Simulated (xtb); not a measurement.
xtb input (GFN2-xTB):

```bash
xtb mol.xyz --gfn 2 --sp --chrg 0 --uhf 0
```
mol.xyz:
```
2

Ag    -0.00000000    -0.00000000    -1.29830898
Ag     0.00000000     0.00000000     1.29830898
```

End of the output:

```
         :::::::::::::::::::::::::::::::::::::::::::::::::::::
         ::                     SUMMARY                     ::
         :::::::::::::::::::::::::::::::::::::::::::::::::::::
         :: total energy              -7.828663076408 Eh    ::
         :: gradient norm              0.000580656272 Eh/a0 ::
         :: HOMO-LUMO gap              2.386595112487 eV    ::
         ::.................................................::
         :: SCC energy                -7.834057560611 Eh    ::
         :: -> isotropic ES           -0.000060493401 Eh    ::
         :: -> anisotropic ES          0.007771909446 Eh    ::
         :: -> anisotropic XC         -0.058732309714 Eh    ::
         :: -> dispersion             -0.000949390543 Eh    ::
         :: repulsion energy           0.005394484203 Eh    ::
         :: add. restraining           0.000000000000 Eh    ::
         :: total charge               0.000000000000 e     ::
         :::::::::::::::::::::::::::::::::::::::::::::::::::::

           -------------------------------------------------
          |                Property Printout                |
           -------------------------------------------------

    * Orbital Energies and Occupations

         #    Occupation            Energy/Eh            Energy/eV
      -------------------------------------------------------------
         1        2.0000           -0.4178045             -11.3690
         2        2.0000           -0.3590388              -9.7699
         3        2.0000           -0.3555845              -9.6759
         4        2.0000           -0.3555845              -9.6759
         5        2.0000           -0.3466393              -9.4325
         6        2.0000           -0.3466393              -9.4325
         7        2.0000           -0.3449321              -9.3861
         8        2.0000           -0.3449321              -9.3861
         9        2.0000           -0.3402766              -9.2594
        10        2.0000           -0.3402766              -9.2594
        11        2.0000           -0.3337912              -9.0829 (HOMO)
        12                         -0.2460854              -6.6963 (LUMO)
        13                         -0.1875892              -5.1046
        14                         -0.1875892              -5.1046
        15                          0.0389788               1.0607
        16                          0.1488680               4.0509
Note: The following floating-point exceptions are signalling: IEEE_DENORMAL
normal termination of xtb
        17                          0.1488680               4.0509
        18                          1.8509803              50.3677
      -------------------------------------------------------------
                  HL-Gap            0.0877058 Eh            2.3866 eV
             Fermi-level           -0.2899383 Eh           -7.8896 eV

     #   Z          covCN         q      C6AA      α(0)
     1  47 Ag       0.930     0.000   261.390    33.500
     2  47 Ag       0.930     0.000   261.390    33.500

 Mol. C6AA /au·bohr⁶  :       1045.560506
 Mol. C8AA /au·bohr⁸  :      92915.580357
 Mol. α(0) /au        :         66.999303

Wiberg/Mayer (AO) data.
largest (>0.10) Wiberg bond orders for each atom

 ---------------------------------------------------------------------------
     #   Z sym  total        # sym  WBO       # sym  WBO       # sym  WBO
 ---------------------------------------------------------------------------
     1  47 Ag   1.119 --     2 Ag   1.119
     2  47 Ag   1.119 --     1 Ag   1.119
 ---------------------------------------------------------------------------

Topologies differ in total number of bonds
Writing topology from bond orders to xtbtopo.mol

molecular dipole:
                 x           y           z       tot (Debye)
 q only:        0.000       0.000       0.000
   full:       -0.000       0.000       0.000       0.000
molecular quadrupole (traceless):
                xx          xy          yy          xz          yz          zz
 q only:       -0.000       0.000      -0.000       0.000       0.000       0.000
  q+dip:       -9.086       0.000      -9.086      -0.000       0.000      18.172
   full:       -6.603      -0.000      -6.603      -0.000       0.000      13.207

           -------------------------------------------------
          | TOTAL ENERGY               -7.828663076408 Eh   |
          | GRADIENT NORM               0.000580656272 Eh/α |
          | HOMO-LUMO GAP               2.386595112487 eV   |
           -------------------------------------------------

------------------------------------------------------------------------
------------------------------------------------------------------------
 total:
 SCF:
```
